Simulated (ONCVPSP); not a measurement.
# Transferability test, ONCV potential for Ca (Z = 20)

calcium (Ca), optimised norm-conserving Vanderbilt (ONCV), made with ONCVPSP 4.0.1 (PBEsol, scalar-relativistic). Core [Ne], reference 3s2 3p6 4s2. Waves: 3s+4s: rc 2.15 bohr, ncon 5, nbas 9, qcut 4.3 1/bohr, 2 projectors; 3p: rc 1.15 bohr, ncon 4, nbas 8, qcut 7 1/bohr, 1 projector; d scattering state at 0.21 Ha: rc 1.75 bohr, ncon 3, nbas 8, qcut 6.4 1/bohr, 1 projector. Local part: polynomial inside 0.85 bohr (lpopt 2, dvloc0 -1 Ha). Core correction: Teter function, fcfact 6, rcfact 1.8.

In the d channel the program set the typed energies aside and used -0.072 Ha.

Energies are relative to the spin-unpolarised reference configuration 3s2 3p6 4s2; without spin polarisation the order of configurations can differ from experiment.

| valence configuration | charge | ΔE all-electron (eV) | error AE − PS (meV) |
| --- | --- | --- | --- |
| 3s2 3p6 4s1 | +1 | 6.305 | -0.6 |
| 3s2 3p6 4s0 | +2 | 17.987 | -3.9 |
| 3s2 3p6 4s1.5 | +0.5 | 2.504 | -0.1 |
| 3s2 3p6 4s1 4p1 | 0 | 2.426 | +6.0 |

Cost: the ONCVPSP run behind this took 3.9 s (wall time) on one thread (processor not recorded).
